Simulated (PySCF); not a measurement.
An unknown shows these calculated signals:

1H NMR (600 MHz, computed): δ 4.09 (s, 4H), 0.55 (m, 2H), 0.52 (m, 2H), -0.14 (m, 1H).

13C{1H} NMR (computed): δ 69.5 (CH2), 6.2 (CH2), -6.8 (CH).

Theory: J: B3LYP/pcJ-1 (spin–dipole term only in couplings to heteroatoms), B3LYP/pcSseg-1 with gauge-including orbitals, PBE0-D3(BJ)/def2-SVP geometry, in PySCF 2.14 (one conformer, non-relativistic Hamiltonian, equivalent nuclei averaged, in vacuum).

δ = σ(ref) − σ, references computed at the same level: TMS for 1H (σ = 31.38 ppm) and 13C (σ = 179.24 ppm).

**Question.** Which of these does the molecule contain: a benzene ring, a vinyl group CH=CH2, an N-methyl group, a three-membered ring?

**Answer.** 
- A benzene ring: no.
- A vinyl group CH=CH2: no.
- An N-methyl group: no.
- A three-membered ring: yes.

The data belong to SMILES C1COB(C2CC2)O1, C5H9BO2; they needn't prove each group on their own.

Carbon signals by region: 1 at 50–100 ppm, 2 below 50 ppm.

A carbon bonded to boron is broadened by the quadrupolar boron nucleus and is often missing from a measured spectrum. Splittings below 1 Hz are ignored in the labels, and close J values are merged. Couplings among chemically equivalent protons are left out too, so labels in AA′BB′ or AA′XX′ sets are apparent multiplicities. Unscaled 3J(H,H) at this level run about 10 % above measured values. Shifts are as computed. Against solution values, carbons near 30 ppm lie about +2 ppm off and those near 130 ppm about +6 ppm. Of 1313 compounds with measured shifts, 239 miss one by over three times the rms of a fit or turn the order of signals round; such compounds aren't used in these exercises.

Wall times with 17 atoms in the input: B3LYP/pcSseg-1 NMR shielding, 43 s; B3LYP/pcJ-1 indirect spin-spin coupling, 2.6 min. They ran on one thread of Arm Neoverse N1. Each time covers all that its run computed. The hosts were shared, so the times are rough.
